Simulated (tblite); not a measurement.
Species: C6H11F3OP (charge +1).
Z-matrix (Å and degrees, GFN2-xTB geometry), rows numbered from 1:
```
C 
C   1  1.3280
C   2  1.4942  1  126.44
P   2  1.8069  1  118.41  3  -179.86
C   4  1.8286  2  116.02  1   127.06
O   5  1.4046  4   97.75  2  -175.98
C   4  1.8290  2  113.34  1  -111.71
C   7  1.5225  4  106.69  2    51.72
F   8  1.3506  7  108.97  4    38.44
F   8  1.3184  7  113.69  4   159.18
F   8  1.3352  7  111.04  4   -78.20
H   1  1.0783  2  122.62  3  -179.36
H   1  1.0775  2  120.96  3    -0.18
H   3  1.0904  2  110.89  1  -120.50
H   3  1.0902  2  110.97  1   118.91
H   3  1.0866  2  110.00  1    -0.49
H   4  1.3751  2  111.19  1     7.87
H   5  1.0993  4  112.48  2    65.24
H   5  1.0981  4  110.66  2   -57.35
H   6  0.9659  5  112.04  4   173.34
H   7  1.0943  4  111.90  2   -68.53
H   7  1.0952  4  109.10  2   170.58
```

Computed values, GFN2-xTB/tblite, gas phase, harmonic and unscaled. This tight-binding method is rough: wavenumbers can miss measured ones by several per cent, in bad cases by 10 to 20. Modes of hydrogen on phosphorus can be 10 to 20 % off. One conformer, not necessarily the lowest.

Harmonic wavenumbers (cm⁻¹): 39.2, 47.7, 67.5, 79.4, 99.8, 107.7, 130.1, 157.5, 181.7, 264.6, 299.9, 312.4, 333.1, 349.5, 372.3, 424.3, 469.2, 485.5, 578.3, 628.0, 674.8, 725.5, 750.2, 779.1, 817.6, 829.2, 865.2, 907.0, 927.5, 929.6, 971.9, 993.4, 1032.6, 1073.1, 1077.3, 1131.1, 1138.2, 1141.7, 1148.1, 1166.7, 1229.2, 1282.0, 1363.8, 1372.6, 1398.8, 1414.5, 1443.8, 1449.5, 1665.4, 2446.8, 2865.7, 2889.8, 2946.8, 2955.4, 3002.5, 3012.7, 3064.8, 3093.3, 3128.6, 3502.5.

A = 1115, B = 781.9, C = 568.3 MHz; mass 187.050 u (most abundant isotopes); point group C1, symmetry number 1.

Question: Zero-point energy?

Answer: Half the sum of the wavenumbers: 35018 cm⁻¹ = 100.12 kcal/mol.

Question: What is S at 298.15 K and 1 bar for an ideal gas of classical rigid rotors and harmonic oscillators?

Answer: Translation 41.61, rotation 30.85, vibration 46.90: S = 119.4 cal/(mol K).

Question: And Cp and H(298.15 K) − H(0)?

Answer: Cp = 51.50 cal/(mol K), of which vibrations give 43.56 (their classical limit is 60 R = 119.2); H(298.15 K) − H(0) = 9.39 kcal/mol without the zero-point energy, 7.02 from vibrations.

Question: How do the functions run with temperature in this model?

Answer: 
| T (K) | S (cal/(mol K)) | Cp (cal/(mol K)) | H − H(0) (kcal/mol) | G − H(0) (kcal/mol) | ln q(vib) |
| --- | --- | --- | --- | --- | --- |
| 100 | 79.5 | 25.8 | 1.70 | -6.25 | 3.34 |
| 200 | 101.5 | 38.9 | 4.95 | -15.34 | 7.74 |
| 300 | 119.7 | 51.7 | 9.48 | -26.42 | 11.83 |
| 500 | 151.4 | 72.9 | 22.08 | -53.62 | 19.43 |
| 800 | 190.2 | 91.6 | 47.04 | -105.09 | 29.69 |
| 1000 | 211.5 | 99.5 | 66.20 | -145.30 | 35.81 |

q(vib) and H(0) count from the zero-point level.

Question: Which modes carry the vibrational entropy at 298.15 K?

Answer: 39.2 cm⁻¹: 5.30; 47.7 cm⁻¹: 4.91; 67.5 cm⁻¹: 4.22; 79.4 cm⁻¹: 3.91; 99.8 cm⁻¹: 3.46; 107.7 cm⁻¹: 3.31 cal/(mol K); the other 54 give 21.80 together.

Hindered rotation and anharmonicity are outside this model. Other conformers, if any are populated, would add a mixing term that is left out. The structure is chiral; the term R ln 2 for an equal mix with its mirror image is left out.
